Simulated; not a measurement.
Cost and result for the atomization energy of C2H7ClOSi, SMILES `CO[SiH2]CCl` (12 atoms, 11 bonds).

Z-matrix (Å, degrees):
```
C
O 1 1.411
H 1 1.096 2 111.6
H 1 1.092 2 108.2 3 119.5
H 1 1.093 2 110.8 3 -121.0
Si 2 1.634 1 125.6 3 35.5
C 6 1.880 2 112.5 1 78.7
H 6 1.488 2 110.7 1 -41.9
H 6 1.484 2 106.5 1 -163.3
Cl 7 1.789 6 110.0 2 -64.6
H 7 1.091 6 111.9 2 54.7
H 7 1.092 6 111.5 2 176.2
```

Total charge 0; spin multiplicity 1. Geometry: relaxed with PBE0-D4/def2-TZVP. It is one conformer, not always the lowest. Program: an electronic-structure code. All runs use 4 threads of an Arm Neoverse V2 on a shared host. Times are those of one run each, without the atoms' runs, and a repeat can differ threefold. Electronic energies, without spin–orbit coupling; frozen cores. CCSD(T)/CBS adds CCSD(T) − MP2 in def2-TZVPP to the MP2 limit, and its time is that of the two runs behind it. T1 = 0.010. B3LYP takes the VWN-RPA correlation (the form of Gaussian; ORCA's B3LYP/G).

CCSD(T)/CBS is a level of theory with its own doubt, some kJ/mol a heavy atom from the limit and from the frozen cores, so smaller differences don't rank the functionals.

```tsv
level	functions	wall time
LDA (SPW92)/def2-TZVPP	275	1.3 s
BLYP-D4/def2-TZVPP	275	2 s
PBE-D4/def2-TZVPP (with forces)	275	2.6 s
CAM-B3LYP-D4/def2-TZVPP	275	3.8 s
r2SCAN-D4/def2-TZVPP (with forces)	275	5.5 s
B3LYP-D4/def2-TZVPP (with forces)	275	5.5 s
CCSD(T)/def2-SVP	113	5.5 s
r2SCANh-D4/def2-TZVPP	275	6 s
B2PLYP/def2-TZVPP	275	6 s
ωB97M-V/def2-TZVPP (with forces)	275	12 s
MP2/def2-QZVPP	521	24 s
CCSD(T)/def2-TZVPP	275	3.3 min
CCSD(T)/CBS(def2)	–	3.7 min
```

Problem. What atomization energy does each give, and how far from CCSD(T)/CBS? (Best estimate.)

Solution. The program gave:
```csv
level,atomization (kcal/mol),difference from CCSD(T)/CBS,per bond
LDA (SPW92)/def2-TZVPP,1164.5,138.2,12.6
BLYP-D4/def2-TZVPP,1018.2,-8.1,-0.7
PBE-D4/def2-TZVPP (with forces),1036.8,10.5,1.0
CAM-B3LYP-D4/def2-TZVPP,1027.9,1.6,0.1
r2SCAN-D4/def2-TZVPP (with forces),1025.9,-0.4,0.0
B3LYP-D4/def2-TZVPP (with forces),1022.7,-3.6,-0.3
CCSD(T)/def2-SVP,963.2,-63.1,-5.7
r2SCANh-D4/def2-TZVPP,1020.5,-5.8,-0.5
B2PLYP/def2-TZVPP,1012.0,-14.3,-1.3
ωB97M-V/def2-TZVPP (with forces),1028.1,1.8,0.2
MP2/def2-QZVPP,1028.8,2.5,0.2
CCSD(T)/def2-TZVPP,999.4,-26.9,-2.4
CCSD(T)/CBS(def2),1026.3,0.0,0.0
```

In def2-TZVPP, CCSD(T) changes the Hartree–Fock value by +243.4 kcal/mol (the triples alone add +13.6 kcal/mol) and MP2 changes it by +256.8 kcal/mol; breaking electron pairs costs correlation energy, which Hartree–Fock lacks. From BLYP to BHLYP (50 % exact exchange), in def2-TZVPP and without D4, the atomization energy moves by −14.1 kcal/mol: exact exchange takes away binding that semilocal exchange gives to molecules. Leaving LDA and LC-ωPBE aside and taking each functional with its dispersion term where it has one, the values, not all of them listed here, spread over 38.7 kcal/mol, from BHLYP-D4 to PBE-D4. LDA lies +133.9 kcal/mol from PBE without D4, its usual overbinding.
